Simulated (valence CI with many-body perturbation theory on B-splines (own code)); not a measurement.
**Questions on At LXXII**

Method: configuration interaction combined with many-body perturbation theory (CI+MBPT): four valence electrons over a frozen Dirac-Fock core [Ne], a basis of 9 s, 9 p, 8 d, 6 f, 3 g, 1 h functions for each j, with the one-electron correlation potential Σ1, the two-electron term Σ2, the three-electron term Σ3, Breit, model QED; selected CI, second order for the rest, scaled by the run's own slope (own B-spline code, finite nucleus).

No measured spectrum was set against this ion. As an estimate, large intervals hold to a few tenths of a per cent, small ones and those within an open d or f shell to about a per cent.

Levels are named by their leading jj configuration (3d3/2^4 stands for four electrons in 3d with j = 3/2), which in mixed levels can hold well under half, so a name can repeat and another be missing.

Rates and lifetimes use the calculated energies. Strong lines usually hold to 10 to 20 %, long lifetimes can be off by a factor of two.

(1) What is the ground level?

(2) How well does LS coupling describe the low levels?

(3) Where does the other parity begin?

(4) Name the longest-lived excited levels whose lifetime is computed, and their main decay.

(5) What are the static dipole polarisabilities of the lowest levels?

Answers

(1) (3s^2 3p1/2^2) J=0, composition 68 % 3s²3p² ³P + 32 % 3s²3p² ¹S.

(2) Among the lowest 20 levels the leading LS term, summed over configurations, holds 58 % on average. For single configurations the figures are 55 % in LS and 93 % in jj coupling. Terms mix most in the J = 2 level at 10973 × 10³ cm⁻¹, where the leading one holds 26 %.

(3) At (3s 3p1/2^2 3p3/2) J=2, 7284.9 × 10³ cm⁻¹.

(4) (3s^2 3p1/2 3p3/2) J=2 at 5651.7 × 10³ cm⁻¹ lives 15.1 ns, mostly by E2 to (3s^2 3p1/2^2) J=0.

(5) (3s^2 3p1/2^2) J=0 0.00100 bohr³, of which the core gives 2.33e-05.

Time and hardware: the calculation behind this took 33 s of wall time on one thread of Arm Neoverse V1. The host was shared, so the time is rough.
